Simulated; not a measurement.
Start from `C[O][Sn]([NH]C(C)C)([O]C)[O]C` and change one atom or group to get `C[O][Sn]([OH])([O]C)[O]C`.

PBE0-D4/def2-TZVP geometries, multiplicity 1. Each molecule was computed in one conformer, which needn't be the lowest.

Elements past krypton have def2 core potentials.

| property | `C[O][Sn]([NH]C(C)C)([O]C)[O]C` |
| --- | --- |
| LUMO energy (PBE/def2-TZVPP) / eV | -1.93 |
| size of the dipole moment (B3LYP/def2-TZVPP) / D | 2.18 |
| HOMO–LUMO gap (B3LYP/def2-TZVPP) / eV | 5.58 |
| LUMO energy (B3LYP/def2-TZVPP) / eV | -1.24 |
| size of the dipole moment (PBE/def2-TZVPP) / D | 2.11 |
| HOMO–LUMO gap (PBE/def2-TZVPP) / eV | 3.72 |

Question: What does the change do to each property? (Estimate.)

Answer: The calculation gave: 
| property | `C[O][Sn]([OH])([O]C)[O]C` | shift |
| --- | --- | --- |
| LUMO energy (PBE/def2-TZVPP) / eV | -2.47 | -0.54 |
| size of the dipole moment (B3LYP/def2-TZVPP) / D | 1.83 | -0.35 |
| HOMO–LUMO gap (B3LYP/def2-TZVPP) / eV | 5.96 | 0.38 |
| LUMO energy (B3LYP/def2-TZVPP) / eV | -1.81 | -0.57 |
| size of the dipole moment (PBE/def2-TZVPP) / D | 1.69 | -0.42 |
| HOMO–LUMO gap (PBE/def2-TZVPP) / eV | 3.93 | 0.21 |

With PBE0 the HOMO falls by 0.96 eV and the LUMO falls by 0.55 eV, so the gap widens by about 0.41 eV. PBE moves the HOMO by -0.74 eV and ωB97M-V by -1.00 eV. Dipoles are sizes alone; their direction can turn.

B3LYP here is the variant with VWN-RPA as its local correlation; programs differ in this.

Positive LUMOs are unbound, so they and the gaps depend on the basis.

Wall-clock times of runs on species here (18 to 28 atoms): PBE0-D4/def2-TZVPP single point (2 runs), 2.2 to 2.7 s each; wB97M-V/def2-TZVPP single point (2 runs), 3.6 to 4.3 s each; B97M-V/def2-TZVPP single point (2 runs), 3.1 to 6 s each; PBE0-D4/def2-TZVP relaxation (2 runs), 19 to 28 s each. They ran on one NVIDIA H100 GPU, with 4 to 11 threads of AMD EPYC 7R13 (where recorded). Some hosts and some GPUs were shared, and the program was a development build.
